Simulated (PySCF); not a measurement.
Members of one series of related molecules.

All values: PBE0/pcSseg-1 (PySCF) at GFN2-xTB geometries, gas phase, one conformer each.

(1) Rank by LUMO energy, lowest first.
A. `O[SiH2]CCl`
B. `NC[SiH2]O`
C. `O[SiH2]c1ccccn1`

(2) Rank by HOMO–LUMO gap, highest first.
A. `O[SiH2]C(F)F`
B. `NC[SiH2]O`
C. `O[SiH2]c1ccccn1`
D. `O[SiH2]CCl`

Answers

(1) C (-1.11 eV), A (0.16 eV), B (0.72 eV).

(2) A (8.60 eV), D (8.30 eV), B (7.81 eV), C (6.44 eV).

All values together:

```tsv
SMILES	formula	μ (D)	HOMO (eV)	LUMO (eV)	lowest IAO charge (e)	highest IAO charge (e)	lowest Hirshfeld charge (e)	highest Hirshfeld charge (e)
O[SiH2]CCl	CH5ClOSi	0.94	-8.14	0.16	-0.790 (O)	+1.039 (Si)	-0.308 (O)	+0.401 (Si)
O[SiH2]c1ccccn1	C5H7NOSi	3.62	-7.55	-1.11	-0.802 (O)	+1.032 (Si)	-0.315 (O)	+0.393 (Si)
NC[SiH2]O	CH7NOSi	2.79	-7.09	0.72	-0.802 (O)	+1.029 (Si)	-0.317 (O)	+0.400 (Si)
O[SiH2]C(F)F	CH4F2OSi	1.34	-8.39	0.21	-0.788 (O)	+1.026 (Si)	-0.303 (O)	+0.407 (Si)
O[SiH2]C1CCCC1	C5H12OSi	1.85	-7.75	0.76	-0.791 (O)	+1.009 (Si)	-0.312 (O)	+0.390 (Si)
```

Conformers: `[OH:1][SiH2:2][CH2:3][Cl:4]` with H–O1–Si2–C3 45°, O1–Si2–C3–Cl4 -56°; `[OH:1][SiH2:2][c:3]1[cH:4][cH:5][cH:6][cH:7][n:8]1` with H–O1–Si2–C3 0°, O1–Si2–C3–C4 180°; `[NH2:1][CH2:2][SiH2:3][OH:4]` with H–N1–C2–Si3 -67° and 175°, N1–C2–Si3–O4 -40°, C2–Si3–O4–H 16°; `[OH:1][SiH2:2][CH:3]([F:4])[F:5]` with H–O1–Si2–C3 29°, O1–Si2–C3–F4 -56°; `[OH:1][SiH2:2][CH:3]1[CH2:4][CH2:5][CH2:6][CH2:7]1` with H–O1–Si2–C3 53°, O1–Si2–C3–C4 57°, Si2–C3–C4–C5 126°, C3–C4–C5–C6 23°, C4–C5–C6–C7 -40°, C5–C6–C7–C3 41°.

Timing: 5 timed runs behind this (PBE0/pcSseg-1 NMR shielding; inputs of 9 to 19 atoms) needed 14 to 56 s of wall time each (median 18 s), on one thread of Arm Neoverse N1. The hosts were shared with other jobs, which can slow a run.
